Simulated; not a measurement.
Values are calculated unless marked as measured or tabulated.
All-electron atom: Ge V in [Ne] 3s2 3p5 3d10 4f1 (not the ground configuration).

Code: a radial shooting solver on a logarithmic mesh with Libxc functionals. Model: scalar-relativistic Kohn-Sham, r2SCAN, spin-polarised, spherical densities, finite nucleus; open shells are filled with parallel spins first; meta-GGA in the generalised Kohn-Sham scheme; Fermi nuclear charge, rms radius 4.0742 fm.

Energy parts (eV):
part                       energy
total                  -56858.235
kinetic                 57893.818
electron-nucleus      -135174.775
Hartree                 22532.100
exchange-correlation    -2109.377

Orbitals (lengths in bohr, moments of r in powers of bohr; r(max) is where P^2 peaks):
orbital  occ.  eigenvalue (eV)   <1/r>   r(max)
1s up       1        -11069.21   32.38  0.03073
1s down     1        -11068.16   32.38  0.03073
2s up       1        -1456.040   7.127   0.1758
2s down     1        -1455.747   7.125   0.1758
2p up       3        -1280.118   6.973   0.1411
2p down     3        -1279.225   6.971   0.1412
3s up       1        -243.0803   2.309   0.5398
3s down     1        -240.7007   2.303   0.5403
3p up       3        -188.0935   2.161   0.5401
3p down     2        -185.7781   2.155   0.5408
3d up       5         -97.7701   1.869   0.4978
3d down     5         -95.8966   1.863   0.4978
4f up       1         -18.7324  0.3266    3.119

The highest occupied level is 4f up at -18.732 eV. The spin density at the nucleus is 0.703 e/bohr^3 (1s -1.756, 2s 1.103, 3s 1.356).

The calculation behind this needed 0.19 s of wall time on one thread (processor not recorded).
